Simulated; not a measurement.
Q: Coherent X-ray form factor from a spherical all-electron density. All-electron calculation, Dirac Kohn-Sham, exchange-only B88, spin-unpolarised, spherical densities, finite nucleus; Fermi nuclear charge, rms radius of each element as measured or else 0.836 A^(1/3) + 0.57 fm. Program: a radial shooting solver on a logarithmic mesh with Libxc functionals.

| sin(theta)/lambda (1/angstrom) | f0 (electrons) |
|---|---|
| 0.05 | 102.905 |
| 0.1 | 99.916 |
| 0.15 | 95.710 |
| 0.2 | 90.942 |
| 0.25 | 86.050 |
| 0.3 | 81.266 |
| 0.4 | 72.435 |
| 0.5 | 64.845 |
| 0.6 | 58.501 |
| 0.8 | 48.820 |
| 1 | 41.895 |
| 1.25 | 35.520 |
| 1.5 | 30.526 |
| 2 | 22.697 |

The species is in the configuration that NIST lists as its ground one. Which atom or ion scatters so?

A: The seaborgium ion Sg2+, [Rn] 5f14 6d3 7s1. Extrapolating in s^2 from the first two rows gives f0(0) = 103.9, near the electron count 104; among species with that count, the fall with angle is slower the higher Z, and the table is that of Z = 106; from so few rows the species is fixed only to a neighbour or two.

The calculation behind this needed 0.24 s of wall time on one thread (processor not recorded).
